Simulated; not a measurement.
Consider the formal exchange of groups at the Si–O bond: `C[SiH](N)O[SiH3]` + `N[SiH2]F` → `C[Si@H](N)[Si@@H](N)F` + `O[SiH3]`.

Computed with an electronic-structure code on PBE0-D4/def2-TZVP structures; ΔE is electronic, products minus reactants. CCSD(T)/CBS adds triple-zeta CCSD(T) − MP2 to the extrapolated MP2 energy (def2 sets, frozen cores). DFT in def2-TZVPP. Each species was taken in one conformer, which may not be the lowest.

`C[SiH](N)O[SiH3]`:

Cartesian coordinates in Å:
```
C 1.097 1.855 -0.335
Si -0.103 0.682 0.452
N -1.599 0.737 -0.373
O 0.614 -0.803 0.446
Si 0.206 -2.370 0.239
H 0.747 2.886 -0.255
H 2.076 1.782 0.143
H 1.229 1.620 -1.396
H -0.402 1.012 1.868
H -2.459 0.446 0.061
H -1.668 0.742 -1.376
H -0.992 -2.724 1.049
H -0.096 -2.654 -1.190
H 1.350 -3.212 0.668
```

`N[SiH2]F`:

Z-matrix (Å, degrees):
```
Si
F 1 1.605
N 1 1.696 2 114.6
H 1 1.479 2 105.8 3 -119.3
H 1 1.479 2 105.8 3 119.3
H 3 1.006 1 122.0 2 77.5
H 3 1.006 1 122.0 2 -77.5
```

`C[Si@H](N)[Si@@H](N)F`:

```xyz
15

C    -0.727   -0.298    1.900
Si    0.065    0.799    0.611
N    -1.194    1.415   -0.415
Si    1.426   -0.434   -0.844
N     0.365   -1.475   -1.675
F     2.209    0.599   -1.812
H     0.030   -0.711    2.570
H    -1.438    0.266    2.511
H    -1.258   -1.128    1.428
H     0.859    1.852    1.322
H    -2.025    1.789    0.019
H    -0.929    1.996   -1.197
H     2.500   -1.269   -0.245
H    -0.557   -1.156   -1.927
H     0.675   -2.244   -2.246
```

`O[SiH3]`:

Z-matrix (Å, degrees):
```
Si
O 1 1.648
H 1 1.489 2 111.7
H 1 1.489 2 111.7 3 120.9
H 1 1.481 2 105.9 3 -119.6
H 2 0.957 1 117.9 3 -60.5
```

| level | ΔE (eV) |
| --- | --- |
| PBE | 1.27 |
| PBE0 | 1.38 |

What does CCSD(T)/CBS give? (An estimate is asked.)

Computed: +1.55 eV. The listed levels differ from it by -0.28, -0.17 eV.

Largest T1 diagnostic among the species: 0.011.

From PBE to PBE0 (25 % exact exchange), in def2-TZVPP and without D4, ΔE moves by +0.11 eV. In def2-TZVPP, CCSD(T) changes the Hartree–Fock value by −0.28 eV (the triples alone add −0.04 eV) and MP2 changes it by −0.22 eV. The D4 term adds −0.03 eV with B3LYP and −0.02 eV with PBE0; it sums over pairs of atoms, weighted by their polarisabilities, and B3LYP, whose exchange is more repulsive, gets the larger term.

B3LYP here is the variant with VWN-RPA as its local correlation; programs differ in this.

CCSD(T)/CBS has its own doubt, a few kJ/mol and more with outer-core shells, so smaller differences from it don't rank the levels.

Wall-clock times of runs on species here (6 to 15 atoms): PBE0-D4/def2-TZVPP single point (4 runs), 1 to 2 s each on 2 threads, plus one NVIDIA H100 GPU for 2 of the runs; CCSD(T)/def2-TZVPP single point (4 runs), 4.2 to 21 s each on 2 threads, plus one NVIDIA H100 GPU for 2 of the runs; PBE0-D4/def2-TZVP relaxation (4 runs), 6 s to 1.7 min each on 2 threads, plus one NVIDIA H100 GPU for 2 of the runs; PBE0-D4/def2-TZVP vibrational analysis (2 runs), 22 to 43 s each on 2 threads. The processor was AMD EPYC 7R13 (where recorded). Some hosts and some GPUs were shared with other jobs. The program was a development build.
